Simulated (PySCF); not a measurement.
C₂H₄O₂Si.
Atom-mapped SMILES: `[CH:1]#[C:2][SiH:3]([OH:4])[OH:5]` (hydrogens: H6 on C1; H7 on Si3; H8 on O4; H9 on O5)

Torsions of this conformer, `[CH:1]#[C:2][SiH:3]([OH:4])[OH:5]`: H–O4–Si3–C2 -53°, H–O5–Si3–C2 12°.

The closed-shell ground state was solved at several levels (PySCF, density fitting, gas phase, non-relativistic). One conformer (not necessarily the lowest) at the PBE0-D3(BJ)/def2-SVP geometry, without solvent, vibrations or thermal averaging.

| level | basis functions | HOMO (eV) | LUMO (eV) | gap (eV) | dipole (D) |
| --- | --- | --- | --- | --- | --- |
| PBE0/pcSseg-1 | 112 | -8.50 | -0.33 | 8.17 | 3.13 |
| B97-2/pcSseg-2 | 243 | -8.25 | -0.54 | 7.71 | 2.93 |

(1) Estimate the row for wB97X-D/def2-SVPD, a basis of 142 functions; the other rows only guide the guess.

(2) Over all these levels, which gives the widest orbital gap and which the narrowest?

(3) How far do the dipole and the HOMO energy spread over the levels?

## Answers

(1) HOMO -10.45 eV, LUMO 1.22 eV, gap 11.67 eV, dipole 2.94 D.

(2) wB97X-D/def2-SVPD (range-separated hybrid) has the widest, 11.67 eV, and B97-2/pcSseg-2 (global hybrid, 21 % exact exchange) the narrowest, 7.71 eV. Functional and basis both differ between the two, so the spread mixes both effects.

(3) The dipole runs from 2.93 to 3.13 D (mean 3.00 D) and the HOMO from -10.45 to -8.25 eV.

Wall time of the runs with 9 atoms in the input: PBE0/pcSseg-1 NMR shielding, 8.3 s; B97-2/pcSseg-2 NMR shielding, 22 s; TDDFT wB97X-D/def2-SVPD, 78 s. They ran on one thread (processor not recorded). Each time covers all that its run computed.
